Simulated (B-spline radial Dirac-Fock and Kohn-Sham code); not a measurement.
**Binding energies of Co⁴⁺**

System: the Co⁴⁺ ion, [Ar] 3d5, inside a Watson sphere of charge -4 and radius 1.6 Å (a model of the Madelung potential; inside it an electron's potential energy is raised by 36.0 eV); nuclear rms radius 3.7875 fm (A = 59).

These are calculated numbers from a B-spline atomic structure program; the model is Dirac-Fock (average of configuration) total-energy differences with a finite nucleus, the Breit interaction including its frequency dependence, and self-energy and vacuum-polarisation corrections. The model has no electron correlation. Energies are counted from the vacuum level.

All terms are in eV, carry their sign (relaxation lowers the binding energy) and add up to the binding energy; ⟨r⟩ is the mean radius of the orbital in the initial state.

```tsv
subshell	−ε (Koopmans)	relaxation	Gaunt	retardation	self-energy	vacuum polarisation	binding energy	⟨r⟩ (bohr)
K (1s)	7807.6	-39.11	-9.36	0.58	-4.48	0.39	7755.6	0.056
L1 (2s)	993.9	-15.94	-0.60	0.01	-0.45	0.04	977.0	0.254
L2 (2p1/2)	861.4	-17.63	-1.13	0.12	0.06	0.00	842.8	0.222
L3 (2p3/2)	846.4	-17.40	-0.78	0.12	0.02	0.00	828.3	0.225
M1 (3s)	150.5	-2.96	-0.07	0.00	-0.07	0.01	147.4	0.759
M2 (3p1/2)	107.6	-2.83	-0.12	0.01	0.01	0.00	104.6	0.787
M3 (3p3/2)	105.5	-2.76	-0.07	0.02	0.00	0.00	102.7	0.795
M4,5 (3d)	41.82	-2.40	0.01	0.00	0.00	0.00	39.43	0.873
```

For the deepest level, K (1s), the Breit terms make up -0.113 % of the binding energy, QED -0.053 % and orbital relaxation -0.504 %.
